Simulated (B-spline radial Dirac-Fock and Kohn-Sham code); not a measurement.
Energy-loss ionisation edge M3 (3p3/2) of At

System: neutral astatine, [Xe] 4f14 5d10 6s2 6p5. Level of theory: the first Born approximation with generalised oscillator strengths from a Dirac-Hartree-Slater potential (longitudinal and transverse terms; continuum final states only, so no white lines or fine structure); a B-spline atomic structure program. The edge is taken at 3426.0 eV (tabulated value).

Partial cross sections σ(β, Δ) in barn, integrated over a window Δ above the edge and up to the collection semi-angle β, for parallel illumination:

```
E₀ (kV)  β (mrad)  Δ = 25 eV  Δ = 50 eV  Δ = 100 eV  Δ = 200 eV  Δ = 300 eV
     60        10      0.769       1.53        2.99        5.64        7.98
     60        20       2.72       5.43        10.6        20.1        28.5
     60        50       10.2       20.6        40.4        76.8         110
     80        20       3.39       6.76        13.3        25.1        35.7
    100         5      0.344      0.682        1.33        2.52        3.56
    100        10       1.27       2.52        4.94        9.34        13.2
    100        50       11.1       22.4        44.1        84.2         120
    100       100          ?          ?           ?           ?           ?
    120       100       17.4       35.7        70.4         135         194
    200        10       2.38       4.72        9.26        17.6        25.1
    200       100       15.3       31.5        62.1         119         172
    300         5       1.21       2.40        4.71        8.93        12.7
    300        20       6.38       12.8        25.1        48.2        69.1
    300        50       11.2       22.7        44.9        86.0         124
```

Q: Give the row for 100 kV and 100 mrad.

A: 18.1 b for 25 eV, 37.2 b for 50 eV, 73.3 b for 100 eV, 140 b for 200 eV, 201 b for 300 eV.

Values without a named source are computed, but for edge energies of neutral atoms, which are taken from tables.
